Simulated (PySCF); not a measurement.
germanium atom (Ge), triplet. Base run: B3LYP/def2-SV(P) (PySCF).

The PySCF input:
```python
from pyscf import gto, scf, dft

mol = gto.M(
    atom='''
Ge    0.000000    0.000000    0.000000
''',
    basis='def2-sv(p)',
    charge=0,
    spin=2,
    verbose=4,
)

mf = dft.UKS(mol)
mf.xc = 'b3lyp'
mf.kernel()
```

Each row names what was changed in the base input (with any setting that the change needs).

```json
[
 {"change": "base", "ΔE vs base (eV)": "0.00", "<S^2>": "2.002", "SCF cycles": "7", "outcome": "converged"},
 {"change": "charge = 1; multiplicity = 2", "ΔE vs base (eV)": "7.90", "<S^2>": "0.752", "SCF cycles": "7", "outcome": "converged"},
 {"change": "charge = 1; multiplicity = 2; reference = restricted open-shell", "ΔE vs base (eV)": "7.92", "<S^2>": "0.750", "SCF cycles": "6", "outcome": "converged"},
 {"change": "charge = 0; multiplicity = 7; reference = restricted open-shell", "ΔE vs base (eV)": "…", "<S^2>": "12.000", "SCF cycles": "28", "outcome": "converged"},
 {"change": "charge = -1; multiplicity = 2", "ΔE vs base (eV)": "-0.33", "<S^2>": "1.756", "SCF cycles": "9", "outcome": "converged"},
 {"change": "charge = 1; multiplicity = 4; reference = restricted open-shell", "ΔE vs base (eV)": "14.49", "<S^2>": "3.750", "SCF cycles": "6", "outcome": "converged"},
 {"change": "charge = 2; multiplicity = 3", "ΔE vs base (eV)": "…", "<S^2>": "2.000", "SCF cycles": "7", "outcome": "converged"},
 {"change": "charge = 0; multiplicity = 7", "ΔE vs base (eV)": "-", "<S^2>": "-", "SCF cycles": "50", "outcome": "not converged"},
 {"change": "charge = 0; multiplicity = 5", "ΔE vs base (eV)": "…", "<S^2>": "…", "SCF cycles": "7", "outcome": "converged"},
 {"change": "charge = 1; multiplicity = 4", "ΔE vs base (eV)": "14.47", "<S^2>": "3.751", "SCF cycles": "7", "outcome": "converged"},
 {"change": "reference = restricted open-shell", "ΔE vs base (eV)": "0.02", "<S^2>": "2.000", "SCF cycles": "7", "outcome": "converged"},
 {"change": "charge = 0; multiplicity = 1", "ΔE vs base (eV)": "1.15", "<S^2>": "0.000", "SCF cycles": "6", "outcome": "converged"}
]
```

Question: Some entries are withheld; supply them.

Answer: 
- charge = 0; multiplicity = 7; reference = restricted open-shell, ΔE vs base (eV): 44.22
- charge = 2; multiplicity = 3, ΔE vs base (eV): 31.57
- charge = 0; multiplicity = 5, ΔE vs base (eV): 5.47
- charge = 0; multiplicity = 5, <S^2>: 6.001

Open shells are given as the SCF converged; they aren't shown to be the lowest states, and a large step between rows can be another state. Ge has only four valence electrons, so multiplicity 7 is a core-excited state: it needs a hole in the core and an electron beyond the 4p shell, which this small basis describes poorly.

All states are at the same geometry, so the differences are vertical. Another spin state of an ion may lie lower. Anions depend strongly on diffuse functions, and one that lies above the neutral species isn't bound at this level. A row whose <S^2> is well above S(S+1) is a mixture of spin states.
